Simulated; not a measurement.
The numbers below are computed, except where a source is named.
All-electron atom: Th III in [Rn] 5f1 6d1. Code: a radial shooting solver on a logarithmic mesh with Libxc functionals. Model: Dirac Kohn-Sham, exchange-only PBE, spin-unpolarised, spherical densities, finite nucleus; open shells are shared between the two j in proportion to 2j + 1; Fermi nuclear charge, rms radius 5.7848 fm. Some entries of the table are withheld. Estimate them.

orbital      occ.  eigenvalue (hartree)  <r^2> (bohr^2)  r(max) (bohr)
1s1/2           2             -4030.427       0.0002787       0.008453
2s1/2           2             -746.8571        0.004121        0.05021
2p1/2           2             -720.3335        0.002849        0.03601
2p3/2           4             -594.1820        0.004017        0.04469
3s1/2           2                   (1)         0.02664         0.1416
3p1/2           2             -175.1309         0.02397            (2)
3p3/2           4             -146.2395         0.03013            (3)
3d3/2           4             -126.5129         0.02267         0.1144
3d5/2           6             -120.5821         0.02432         0.1190
4s1/2           2             -47.26774          0.1243         0.3156
4p1/2           2             -41.78166          0.1243         0.3116
4p3/2           4             -34.33611          0.1525         0.3455
4d3/2           4             -25.48499             (4)         0.3337
4d5/2           6             -24.10750             (5)         0.3436
4f5/2           6             -12.49628             (6)         0.2942
4f7/2           8             -12.14518             (7)         0.2985
5s1/2           2             -10.60518          0.5459         0.6612
5p1/2           2              -8.51353             (8)         0.6821
5p3/2           4              -6.81047             (9)         0.7541
5d3/2           4              -3.74355            (10)         0.8226
5d5/2           6              -3.49439            (11)         0.8468
6s1/2           2              -2.00198           2.700          1.424
6p1/2           2              -1.41124           3.416          1.562
6p3/2           4              -1.13601           4.375          1.755
6d3/2         0.4              -0.48886           9.637          2.395
5f5/2    0.428571              -0.47046           3.484          1.165
6d5/2         0.6              -0.46845           10.39          2.491
5f7/2    0.571429              -0.44887           3.725          1.190

Answer. 
(1) 3s1/2 eigenvalue (hartree): -187.3304
(2) 3p1/2 r(max) (bohr): 0.1311
(3) 3p3/2 r(max) (bohr): 0.1484
(4) 4d3/2 <r^2> (bohr^2): 0.1530
(5) 4d5/2 <r^2> (bohr^2): 0.1622
(6) 4f5/2 <r^2> (bohr^2): 0.1589
(7) 4f7/2 <r^2> (bohr^2): 0.1636
(8) 5p1/2 <r^2> (bohr^2): 0.5975
(9) 5p3/2 <r^2> (bohr^2): 0.7346
(10) 5d3/2 <r^2> (bohr^2): 0.9561
(11) 5d5/2 <r^2> (bohr^2): 1.018

The calculation behind this took 0.28 s on one thread (processor not recorded).
